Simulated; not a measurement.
Reactions of `S[SiH2][SeH]`.

Isolated molecules relaxed with PBE0-D4/def2-TZVP; ΔE leaves out vibrations. CBS: MP2 limit from def2 TZ/QZ plus the TZ coupled-cluster correction, frozen cores. This one scheme is used for every species. DFT in def2-TZVPP. def2 core potentials past Kr. For Ga, In, Se, Sn outer-core shells are correlated without core-valence functions, which leaves a few kJ/mol of doubt a bond. Scalar relativity is left out up to krypton. One conformer a species, not always the lowest. Close contacts that the SMILES don't draw, and that count in the energies: S···Ga 2.84 Å in `[CH3][GaH][SiH2]S`.

```json
{"reaction": "`S[SiH2][SeH]` + `BCN=C` → `BC/N=C/[SeH]` + `[SiH3]S`", "CCSD(T)/CBS(def2) (kJ/mol)": "93"}
{"reaction": "`S[SiH2][SeH]` + `[SH][SnH2][SH]` → `[SH][SnH2][SeH]` + `S[SiH2]S`", "CCSD(T)/CBS(def2) (kJ/mol)": "-14"}
{"reaction": "`S[SiH2][SeH]` + `BNC` → `BN(C)[SiH2]S` + H₂Se", "CCSD(T)/CBS(def2) (kJ/mol)": "?"}
{"reaction": "`S[SiH2][SeH]` + `C=C[SiH2]N[SiH3]` → `[SiH3]N[SiH2][SeH]` + `C=C[SiH2]S`", "CCSD(T)/CBS(def2) (kJ/mol)": "-7"}
{"reaction": "`S[SiH2][SeH]` + `[CH3][GaH][CH3]` → `[CH3][GaH][SiH2]S` + `C[SeH]`", "CCSD(T)/CBS(def2) (kJ/mol)": "91"}
{"reaction": "`S[SiH2][SeH]` + `C=CCO` → `C=C([SeH])CO` + `[SiH3]S`", "CCSD(T)/CBS(def2) (kJ/mol)": "103"}
{"reaction": "`S[SiH2][SeH]` + `[SiH3][SiH2]CCl` → `S[SiH2]CCl` + `[SiH3][SiH2][SeH]`", "CCSD(T)/CBS(def2) (kJ/mol)": "-7"}
{"reaction": "`S[SiH2][SeH]` + `OBF` → `OB(F)[SiH2]S` + H₂Se", "CCSD(T)/CBS(def2) (kJ/mol)": "?"}
{"reaction": "`S[SiH2][SeH]` + `C[O][In]([F])[SH]` → `CO[SiH2][SeH]` + `[F][In]([SH])[SH]`", "CCSD(T)/CBS(def2) (kJ/mol)": "?"}
{"reaction": "`S[SiH2][SeH]` + `P[SiH2]Cl` → `P[SiH2][SeH]` + `S[SiH2]Cl`", "CCSD(T)/CBS(def2) (kJ/mol)": "-5"}
```

Fill in the missing values. (An estimate is asked.)

The program gave: `S[SiH2][SeH]` + `BNC` → `BN(C)[SiH2]S` + H₂Se: +26.0 kJ/mol; `S[SiH2][SeH]` + `OBF` → `OB(F)[SiH2]S` + H₂Se: +89.4 kJ/mol; `S[SiH2][SeH]` + `C[O][In]([F])[SH]` → `CO[SiH2][SeH]` + `[F][In]([SH])[SH]`: -102.9 kJ/mol.

Largest T1 diagnostic: 0.016, for `C[O][In]([F])[SH]`.

Wall times of runs on species here (3 to 14 atoms): PBE0-D4/def2-TZVPP single point (29 runs), 0.56 to 4.9 s each; PBE0-D4/def2-TZVP relaxation (29 runs), 3.7 s to 1.8 min each; CCSD(T)/def2-TZVPP single point (29 runs), 1.4 s to 11 min each; PBE0-D4/def2-TZVP vibrational analysis (23 runs), 4.5 s to 3.6 min each. They ran on 2 to 4 threads of various AMD EPYC, Arm Neoverse and Intel Xeon processors (where recorded). Some hosts were shared, so the times are rough. The program was a development build.
